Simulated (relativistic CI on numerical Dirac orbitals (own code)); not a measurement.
Radial Dirac CI calculation of Db⁷⁺: levels, rates and radial parameters.

Command:

```sh
python run_levels.py task.json out
```

Input:

```
atom Db  Z=105  charge=7  electrons=98
nucleus A=268  rms_radius_fm=5.9599
hamiltonian dirac-coulomb  breit=on  qed=on  c_scale=1
orbitals kli  potential=per-configuration
slater_scale 1
correlation none
mixing on
configurations
  [Rn] 5f12
  [Xe] 4f14 5d10 5f14 6s2 6p4
  [Xe] 4f14 5d10 5f13 6s2 6p5
  [Xe] 4f14 5d10 5f12 6s2 6p5 6d
  [Rn] 5f10 6d2
  [Rn] 5f11 6d
  [Xe] 4f14 5d10 5f13 6s2 6p4 6d
  [Xe] 4f14 5d10 5f12 6s2 6p4 6d2
  [Rn] 5f11 7s
  [Xe] 4f14 5d10 5f13 6s2 6p4 7s
  [Xe] 4f14 5d10 5f14 6s 6p5
  [Xe] 4f14 5d10 5f12 6s2 6p5 6f
  [Xe] 4f14 5d10 5f14 6p6
  [Rn] 5f11 5g
  [Xe] 4f14 5d10 5f12 6s2 6p5 7s
  [Xe] 4f14 5d10 5f13 6s 6p6
  [Xe] 4f14 5d10 5f12 6s 6p6 6d
  [Xe] 4f14 5d10 5f13 6s2 6p4 7p
  [Rn] 5f11 7p
  [Xe] 4f14 5d10 5f12 6s2 6p5 6g
end
```

Hardware: one thread of Neoverse-V1, on a shared host. Rates were computed among at most 60 levels.

How large is the problem, and how long does it take?

15287 determinants at the lowest M give 15287 levels; 183 SCF iterations in all; about 110 s of CPU and 1.1 GiB at the peak.
